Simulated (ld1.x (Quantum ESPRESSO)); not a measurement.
**Building the PAW potential for La (PBE, scalar-relativistic).**

La (Z = 57), PAW, made with ld1.x (Quantum ESPRESSO) 7.5 (PBE, scalar-relativistic). Core [Kr] 4d10, reference 4f0 5s2 5p6 5d1 6s2 6p0. Waves: 5s (bound): rcut 2.30, rcutus 2.65 bohr; 6s (bound): rcut 2.30, rcutus 2.65 bohr; 5p (bound): rcut 2.35, rcutus 2.45 bohr; 6p (bound, empty): rcut 2.35, rcutus 2.45 bohr; 5d (bound): rcut 2.25, rcutus 2.70 bohr; 5d channel at 0.15 Ry: rcut 2.25, rcutus 2.70 bohr; 4f (bound, empty): rcut 1.05, rcutus 1.35 bohr; 4f channel at 3.2 Ry: rcut 1.05, rcutus 1.35 bohr. Local part: all-electron potential smoothed inside 1.10 bohr (lloc = -2). Core correction: Bessel-smoothed model core inside 1.20 bohr. Augmentation charge: BESSEL, radius 1.20 bohr.

All-electron outer shells of the reference configuration (PBE, scalar-relativistic, ld1.x):

```tsv
shell	level (eV)	outermost node (bohr)	outermost maximum (bohr)
4p	-200.00	0.34	0.63
4d	-103.85	0.32	0.68
5s	-38.92	0.77	1.41
5p	-22.40	0.83	1.58
4f	-4.35	–	0.75
6s	-3.68	1.86	3.84
5d	-3.09	0.95	2.21
6p	-1.35	2.21	4.93
```

(1) Is a potential produced?

Answers

(1) No. ld1.x (Quantum ESPRESSO) 7.5 stopped with "new_paw_hamiltonian: negative rho": the spherical valence density built from the smooth waves and the augmentation charge turned negative at some radius.

The run behind this lasted 0.16 s of wall time on one thread (processor not recorded).
